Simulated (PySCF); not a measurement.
C8H14Ge.
Atom-mapped SMILES: `[CH3:1][C:2]#[C:3][CH:4]1[CH2:5][CH2:6][GeH2:7][CH2:8][CH2:9]1` (hydrogens: H10, H11, H12 on C1; H13 on C4; H14, H15 on C5; H16, H17 on C6; H18, H19 on Ge7; H20, H21 on C8; H22, H23 on C9)

Geometry (PBE0-D3(BJ)/def2-SVP, Å), atoms numbered from 1 in this order:
```xyz
23
C8H14Ge angstrom
C      5.1090    0.5053    0.1348
C      3.6732    0.3023    0.0225
C      2.4769    0.1294   -0.0760
C      1.0291   -0.0573   -0.1681
C      0.5278   -0.8938    1.0272
C     -0.9213   -1.3657    0.9109
Ge    -2.1262    0.1555    0.6370
C     -1.1511    1.2332   -0.6775
C      0.3318    1.3108   -0.3157
H      5.4257    0.5412    1.1891
H      5.4166    1.4515   -0.3379
H      5.6674   -0.3088   -0.3539
H      0.8253   -0.6369   -1.0902
H      1.1964   -1.7634    1.1379
H      0.6644   -0.2927    1.9437
H     -1.2140   -1.9401    1.8031
H     -1.0329   -2.0448    0.0482
H     -2.2917    0.9470    1.9539
H     -3.5173   -0.2783    0.1316
H     -1.2778    0.7588   -1.6657
H     -1.5844    2.2422   -0.7547
H      0.4692    1.8656    0.6297
H      0.8743    1.8877   -1.0827
```

All values: PBE0/pcSseg-1 (PySCF, non-relativistic), on one gas-phase PBE0-D3(BJ)/def2-SVP geometry that isn't relaxed in the solvent. The solvent is an IEF-PCM continuum (Bondi radii, 1.10 Å for H, scaled by 1.2). The model holds no explicit solvent molecules, cavitation or dispersion. Spin–orbit coupling is left out although an atom past zinc is present.

```tsv
run	E − E(gas) (kJ/mol)	HOMO (eV)	HOMO–LUMO gap (eV)	dipole (D)
gas	0.00	-7.14	8.29	0.71
P	-11.36	-7.27	8.51	0.81
Q	-5.14	-7.18	8.39	0.76
```

Q: The runs were made in cyclohexane and dichloromethane. Which run belongs to which solvent?

A: P = dichloromethane, Q = cyclohexane. The dielectric constants are 2.017 (cyclohexane), 8.93 (dichloromethane), and the energy falls further as ε rises. In this model the ground state sees the solvent through ε alone.

Q: How constant is the ratio of the lowering to (ε − 1)/(2ε + 1)?

A: 
```csv
solvent,(ε − 1)/(2ε + 1),E − E(gas) (kJ/mol),ratio (kJ/mol),polarisation term (kJ/mol)
cyclohexane,0.202,-5.14,-25.5,-5.39
dichloromethane,0.420,-11.36,-27.0,-12.63
```

The ratio changes by +6.1 % in size from cyclohexane to dichloromethane. The polarisation term is half the interaction of the solute with the induced surface charges.

Cost: 3 timed runs behind this (PBE0/pcSseg-1 NMR shielding; inputs of 23 atoms) took 68 to 71 s of wall time each, on one thread of Arm Neoverse V2. The hosts were shared with other jobs, which can slow a run.
